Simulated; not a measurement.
Several starts with the same atoms were relaxed. CH5NSi2, drawn as [SiH3]C1=N[SiH2]1. Multiplicity 1 throughout.

Each start was first relaxed at a cheaper level, as named. Atoms are numbered as in the pre-relaxed start A:

```xyz
9

Si    -1.7032    -0.0353    -0.0157
C      0.1673    -0.0910     0.1916
N      0.9018    -0.5422     1.1374
Si     1.9126     0.1378    -0.1800
H     -2.2287    -1.4236     0.0073
H     -2.0223     0.6078    -1.3123
H     -2.2850     0.7519     1.1004
H      2.6004     1.4144     0.0909
H      2.6569    -0.8198    -1.0196
```
Charge 0, spin multiplicity 1.

Method: frozen-core MP2/def2-TZVP, restricted as run.

|  | start | first stationary point | final structure | point group | ΔE (kcal/mol) |
|---|---|---|---|---|---|
| A | every atom displaced at random, sigma 0.20 A; pre-relaxed with PBE0/def2-TZVP | minimum | same bonds | Cs | 12.1 |
| B | H7 moved onto C2; pre-relaxed with PBE0/def2-TZVP | minimum | C1=N[SiH2][SiH2]1 | Cs | 0.0 |
| C | every atom displaced at random, sigma 0.10 A; pre-relaxed with PBE0/def2-TZVP | minimum | same bonds | Cs | 12.1 |

ΔE is the electronic energy of the final structure above the lowest one found. Bonds are judged by distance (1.2 times the sum of covalent radii, 1.32 for bridging hydrogen, 1.5 where pieces are held stiffly; atoms across a flat four-ring of two O, N, S or halogen bridges, and doubly bridged s-block atoms, are not joined). A few starts can't show that the lowest structure is among them.
